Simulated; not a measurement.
Results of a calculation; reference values are marked as such.
All-electron atom: Hs in [Rn] 5f14 6d6 7s2. Code: a radial shooting solver on a logarithmic mesh with Libxc functionals. Model: Dirac Kohn-Sham, HCTH/407, spin-unpolarised, spherical densities, point nucleus; open shells fill j = l - 1/2 first.

Normalised radial functions P(r) = r R(r) (large component), r in bohr:

r            5f7/2
0.0007464   0.0000
0.000869    0.0000
0.00102     0.0000
0.001197    0.0000
0.001393    0.0000
0.001635    0.0000
0.001918    0.0000
0.002233    0.0000
0.002621    0.0000
0.003051    0.0000
0.003581    0.0000
0.004202    0.0000
0.004892    0.0000
0.00574     0.0000
0.006736    0.0001
0.007842    0.0002
0.009203    0.0003
0.01071     0.0005
0.01257     0.0009
0.01475     0.0015
0.01718     0.0026
0.02016     0.0045
0.02347     0.0076
0.02754     0.0129
0.03232     0.0215
0.03762     0.0343
0.04415     0.0551
0.05181     0.0863
0.06031     0.1289
0.07078     0.1904
0.0824      0.2665
0.09669     0.3641
0.1135      0.4732
0.1321      0.5747
0.155       0.6575
0.1819      0.6869
0.2118      0.6377
0.2485      0.4835
0.2893      0.2362
0.3395     -0.1090
0.3984     -0.4924
0.4638     -0.8306
0.5443     -1.0945
0.6337     -1.2180
0.7436     -1.2065
0.8727     -1.0770
1.016      -0.8875
1.192      -0.6652
1.399      -0.4581
1.629      -0.2969
1.911      -0.1725
2.225      -0.0944
2.611      -0.0452
3.064      -0.0193
3.567      -0.0075
4.186      -0.0024
4.912      -0.0007
5.719      -0.0002
6.711      0.0000
7.813      0.0000
9.169      0.0000

5f7/2: eigenvalue -40.759 eV, 1 radial node at r = 0.324 bohr, <r> = 0.811 bohr, 90 % of the charge inside 1.24 bohr.

Cost: the calculation behind this needed 0.32 s on one thread of Arm Neoverse N1. The host was shared with other jobs.
